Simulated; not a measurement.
Isolated molecules relaxed with PBE0-D4/def2-TZVP; ΔE leaves out vibrations. CCSD(T)/CBS is the MP2 limit (def2-TZVPP, def2-QZVPP) plus CCSD(T) − MP2 in def2-TZVPP, frozen cores. Functionals use def2-TZVPP. For Ge, Mg, Se outer-core shells are correlated without core-valence functions, which leaves a few kJ/mol of doubt a bond. Scalar relativity is left out up to krypton. Each species was taken in one conformer, which may not be the lowest.

`C[S][Mg][S]C` + `[OH][GeH2][SeH]` → `C[Se][GeH2][OH]` + `C[S][Mg][SH]`  (substitution at a C–S bond)

Q: Is it downhill or uphill in electronic energy at CCSD(T)/CBS, and by how much? (Best estimate.)

A: The calculation gave: Downhill: ΔE = -0.29 eV.

Q: What do these levels give: ωB97M-V, PBE, PBE0, HF/def2-TZVPP, MP2/def2-TZVPP, HF/def2-QZVPP? (Best estimate.)

A: The calculation gave: ωB97M-V -0.28, PBE -0.25, PBE0 -0.25, HF/def2-TZVPP -0.25, MP2/def2-TZVPP -0.33, HF/def2-QZVPP -0.25 eV.

Largest T1 diagnostic among the species: 0.011.

In def2-TZVPP, CCSD(T) changes the Hartree–Fock value by −0.07 eV (the triples alone add −0.01 eV) and MP2 changes it by −0.08 eV.

Wall-clock times of runs on species here (7 to 11 atoms): PBE0-D4/def2-TZVPP single point (4 runs), 2.8 to 4.4 s each; PBE0-D4/def2-TZVP vibrational analysis (2 runs), 94 s to 2.4 min each. They ran on 2 to 4 threads of various AMD EPYC, Arm Neoverse and Intel Xeon processors. The hosts were shared with other jobs. The program was a development build.
